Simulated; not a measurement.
A set of 12 reactions (ligand exchange), with CCSD(T)/CBS values in kJ/mol:

```csv
reaction,ΔE
`[F][SbH][F]` + CH₃OH → `C[O][SbH][F]` + H–F,16.1
`C[SiH2]BBr` + NH₃ → `C[SiH2]BN` + HBr,-47.6
`F[SiH]1BO1` + H₂Se → `[SeH][SiH]1BO1` + H–F,62.7
`[AlH2][SiH2]O[SiH3]` + `N[SiH2][SiH3]` → `[AlH2][NH][SiH2][SiH3]` + `[SiH3]O[SiH3]`,-121.5
`C[O][In]([OH])[O][SiH3]` + H₂S → `C[O][In]([OH])[SH]` + `O[SiH3]`,-47.9
`C[SiH2]O[SiH3]` + `[OH][MgH]` → `[MgH][O][SiH3]` + `C[SiH2]O`,-15.9
`NCBO` + HBr → `NCBBr` + H₂O,57.4
`O[SiH2]/N=C/F` + `C[SiH](O)O` → `C[SiH](O)O[SiH2]O` + `N=CF`,-68.0
`C=C[Si](N)(O)Cl` + CH₃OH → `C=C[Si](N)(Cl)OC` + H₂O,-7.4
`N[SiH2][GeH3]` + `[OH][GeH3]` → `N[SiH2][O][GeH3]` + GeH₄,-113.1
`[AlH2][SiH2]S` + `OC[SiH](F)F` → `F[SiH](F)C[O][AlH2]` + `[SiH3]S`,-139.3
`C[O][AlH][Br]` + H₂S → `C[O][AlH][SH]` + HBr,55.1
```

Program: an electronic-structure code. Geometries: PBE0-D4/def2-TZVP. ΔE: electronic, gas phase. CCSD(T)/CBS is the MP2 limit (def2-TZVPP, def2-QZVPP) plus CCSD(T) − MP2 in def2-TZVPP, frozen cores. This one scheme is used for every species. Functionals use def2-TZVPP. def2 core potentials past Kr. For Br, Ge, In, Mg, Sb, Se outer-core shells are correlated without core-valence functions, which leaves a few kJ/mol of doubt a bond. Scalar relativity is left out up to krypton. One conformer a species, not always the lowest.

**Question.** Give the mean, mean absolute and largest difference (level minus CCSD(T)/CBS, kJ/mol) for: PBE-D4, r2SCAN-D4, ωB97X-V, PBE, r2SCAN, PBE0, HF/def2-TZVPP, MP2/def2-TZVPP, CCSD/def2-TZVPP, CCSD(T)/def2-TZVPP, HF/def2-QZVPP, SCS-MP2/def2-QZVPP, MP2/CBS(def2), CCSD/CBS(def2). (Estimate.)

**Answer.** The calculation gave: 
```json
{"level": "PBE-D4", "mean": "4.4", "mean absolute": "10.0", "largest": "20.7"}
{"level": "r2SCAN-D4", "mean": "1.8", "mean absolute": "4.3", "largest": "9.9"}
{"level": "ωB97X-V", "mean": "2.7", "mean absolute": "4.2", "largest": "10.1"}
{"level": "PBE", "mean": "5.8", "mean absolute": "11.6", "largest": "21.4"}
{"level": "r2SCAN", "mean": "2.2", "mean absolute": "5.0", "largest": "11.3"}
{"level": "PBE0", "mean": "4.3", "mean absolute": "9.3", "largest": "17.2"}
{"level": "HF/def2-TZVPP", "mean": "1.8", "mean absolute": "11.0", "largest": "28.6"}
{"level": "MP2/def2-TZVPP", "mean": "-3.2", "mean absolute": "3.9", "largest": "-11.5"}
{"level": "CCSD/def2-TZVPP", "mean": "0.4", "mean absolute": "3.1", "largest": "9.0"}
{"level": "CCSD(T)/def2-TZVPP", "mean": "-0.1", "mean absolute": "2.5", "largest": "7.1"}
{"level": "HF/def2-QZVPP", "mean": "1.8", "mean absolute": "11.9", "largest": "31.1"}
{"level": "SCS-MP2/def2-QZVPP", "mean": "-1.6", "mean absolute": "4.1", "largest": "-12.5"}
{"level": "MP2/CBS(def2)", "mean": "-3.0", "mean absolute": "4.7", "largest": "-10.1"}
{"level": "CCSD/CBS(def2)", "mean": "0.6", "mean absolute": "1.5", "largest": "4.8"}
```

The largest T1 diagnostic in the set is 0.016, for `C[O][In]([OH])[O][SiH3]` (customary mark 0.02).

CCSD(T)/CBS is a level of theory with its own doubt, and the functionals carry their triple-zeta basis error, so these figures describe this set and don't rank the functionals.

Wall-clock times of runs on species here (2 to 15 atoms): PBE-D4/def2-TZVPP single point (42 runs), 0.2 to 9 s each on 2 to 4 threads, plus one NVIDIA H100 GPU for 3 of the runs; r2SCAN-D4/def2-TZVPP single point (42 runs), 0.45 to 15 s each on 2 to 4 threads, plus one NVIDIA H100 GPU for 3 of the runs; wB97X-V/def2-TZVPP single point (42 runs), 0.4 to 27 s each on 2 to 4 threads, plus one NVIDIA H100 GPU for 3 of the runs; MP2/def2-QZVPP single point (26 runs), 4.1 to 36 s each on 2 to 4 threads, plus one NVIDIA H100 GPU for 5 of the runs; CCSD(T)/def2-TZVPP single point (42 runs), 0.25 s to 10 min each on 2 to 4 threads, plus one NVIDIA H100 GPU for 8 of the runs; PBE0-D4/def2-TZVP vibrational analysis (28 runs), 0.8 s to 6.1 min each on 2 to 4 threads. They ran on various AMD EPYC, Arm Neoverse and Intel Xeon processors (where recorded). Some hosts and some GPUs were shared with other jobs. The program was a development build.
